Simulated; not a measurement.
[Co(tn)2]2+ (C₆H₂₀CoN₄²⁺). Charge 2, multiplicity 4. Geometry PBE-D4/def2-SVP; atoms count from 1.

Cartesian coordinates in Å:
```
Co 0.237 -0.232 0.184
N -0.655 -0.711 -1.595
C -2.068 -1.189 -1.408
C -2.169 -2.391 -0.468
C -1.887 -2.127 1.011
N -0.442 -1.820 1.284
H -0.658 0.067 -2.276
H -0.125 -1.459 -2.076
H -2.663 -0.336 -1.020
H -2.499 -1.452 -2.397
H -3.206 -2.777 -0.540
H -1.534 -3.228 -0.840
H -2.193 -3.008 1.612
H -2.488 -1.268 1.378
H 0.113 -2.667 1.070
H -0.318 -1.695 2.303
N -0.270 1.622 0.889
C 0.512 2.715 0.215
C 2.023 2.534 0.352
C 2.647 1.378 -0.429
N 2.266 0.031 0.118
H -1.278 1.834 0.799
H -0.094 1.683 1.907
H 0.213 2.731 -0.855
H 0.213 3.694 0.642
H 2.499 3.469 -0.011
H 2.310 2.475 1.427
H 3.753 1.475 -0.420
H 2.334 1.408 -1.494
H 2.670 -0.057 1.067
H 2.756 -0.697 -0.428
```

Single mean-field runs in def2-TZVP are fitted with def2-universal-jkfit.

Problem. Estimate the Mulliken populations of the heavy atoms from the PBE0/def2-TZVP orbitals of the program.

Solution. 
```json
{"atom": "Co1", "charge (e)": "0.54", "spin (α − β)": "2.78", "d electrons": "7.38"}
{"atom": "N2", "charge (e)": "-0.46", "spin (α − β)": "0.05", "d electrons": "–"}
{"atom": "C3", "charge (e)": "-0.17", "spin (α − β)": "0.00", "d electrons": "–"}
{"atom": "C4", "charge (e)": "-0.31", "spin (α − β)": "0.00", "d electrons": "–"}
{"atom": "C5", "charge (e)": "-0.17", "spin (α − β)": "0.00", "d electrons": "–"}
{"atom": "N6", "charge (e)": "-0.45", "spin (α − β)": "0.05", "d electrons": "–"}
{"atom": "N17", "charge (e)": "-0.46", "spin (α − β)": "0.05", "d electrons": "–"}
{"atom": "C18", "charge (e)": "-0.17", "spin (α − β)": "0.00", "d electrons": "–"}
{"atom": "C19", "charge (e)": "-0.31", "spin (α − β)": "0.00", "d electrons": "–"}
{"atom": "C20", "charge (e)": "-0.17", "spin (α − β)": "0.00", "d electrons": "–"}
{"atom": "N21", "charge (e)": "-0.45", "spin (α − β)": "0.05", "d electrons": "–"}
```
Mulliken values depend strongly on the basis.

Problem. Where does the spin sit?

Solution. Summed by element: Co 2.78, N 0.20, C 0.00, H 0.02, of 3 unpaired in all. Largest on single atoms: Co1 2.78, N2 0.05, N17 0.05.

Problem. And the Mayer bond orders between heavy atoms (over 0.3)?

Solution. Co1–N2 0.56 (2.05 Å); Co1–N6 0.58 (2.05 Å); Co1–N17 0.56 (2.05 Å); Co1–N21 0.58 (2.05 Å); N2–C3 0.87 (1.50 Å); C3–C4 1.00 (1.53 Å); C4–C5 1.00 (1.53 Å); C5–N6 0.87 (1.50 Å); N17–C18 0.87 (1.50 Å); C18–C19 1.00 (1.53 Å); C19–C20 1.00 (1.53 Å); C20–N21 0.87 (1.50 Å).
